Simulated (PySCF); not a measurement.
**Checking a proposed structure**

A compound C$_{6}$H$_{13}$N gives the data below (simulated from a calculation) and was assigned the structure `C[C@@H](N)C1CCC1`.

13C{1H} NMR (computed): δ 55.6 (CH), 42.6 (CH2, 2C), 30.1 (CH2), 30.1 (CH2, 2C).

1H NMR (500 MHz, computed): δ 2.31 (m, 1H), 1.96 (m, 2H), 1.80 (m, 2H), 1.67 (m, 1H), 1.25 (m, 2H), 1.00 (m, 1H), 0.78 (m, 2H), 0.55 (br s, 2H).

PySCF 2.14.0 with density-fitted response routines calculation with GFN2-xTB structure and GIAO PBE0/pcSseg-1 shieldings; no solvent model, equivalent nuclei averaged, one conformer, non-relativistic.

Shifts are taken against calculated references (same method and geometry level): 1H (31.72 ppm) and 13C (186.93 ppm) against TMS.

Problem. Compare with the shifts computed for the proposed structure, pairing carbons in order of shift.

Solution. Numbering as in the mapped SMILES `[CH3:1][C@@H:2]([NH2:3])[CH:4]1[CH2:5][CH2:6][CH2:7]1` (H(Xn): hydrogen on atom n).

| atom | computed for proposal | given list | difference |
| --- | --- | --- | --- |
| C2 | 60.2 | 55.6 | +4.6 |
| C4 | 42.9 | 42.6 | +0.3 |
| C7 | 27.4 | 42.6 | -15.2 |
| C1 | 27.2 | 30.1 | -2.9 |
| C5 | 26.7 | 30.1 | -3.4 |
| C6 | 16.3 | 30.1 | -13.8 |

The rms difference is 8.8 ppm and the largest -15.2 ppm at C7 (sp3 CH2 in a ring). The proposal also would give 6 carbon signals, not 4. The carbon types in order of shift don't match either: CH, CH, CH2, CH3, CH2, CH2 for the proposal against CH, CH2, CH2, CH2, CH2, CH2 in the data. The proposal doesn't fit.

Problem. Which isomer fits?

Solution. `NC1CCCCC1`.

- Carbon types of the structure: 1 × CH, 5 × CH2, leaving 2 H on heteroatoms.
- δC 55.6: sp3 CH bonded to N; the inductive effect lowers its shielding.
- δC 42.6, 30.1, 30.1: sp3 CH2 in a ring; saturated and bonded to C and H only.
- δH 2.31: hydrogen on an sp3 CH bonded to N; its carbon carries N, an electronegative neighbour.
- δH 0.55: hydrogen on an amine nitrogen; labile proton, position sensitive to the medium.

This is the structure that produced the data.

OH and NH positions are those of a molecule without intermolecular hydrogen bonds; in solution they move with solvent, concentration and temperature, and exchange usually removes their couplings. Shifts are as computed. Against solution values, carbons near 30 ppm lie about +3 ppm off and those near 130 ppm about +5 ppm. Of 1211 compounds with measured shifts, 218 miss one by over three times the rms of a fit or turn the order of signals round; such compounds aren't used in these exercises. Multiplicities follow the n + 1 count of equivalent neighbours, as no J values were calculated; m marks all less simple cases, F and P coupling included.

Of two timed runs behind this (PBE0/pcSseg-1 NMR shielding; inputs of 20 atoms), the shorter took 20 s of wall time and the longer 92 s, on one thread of AMD EPYC (where recorded). Some hosts were shared with other jobs.
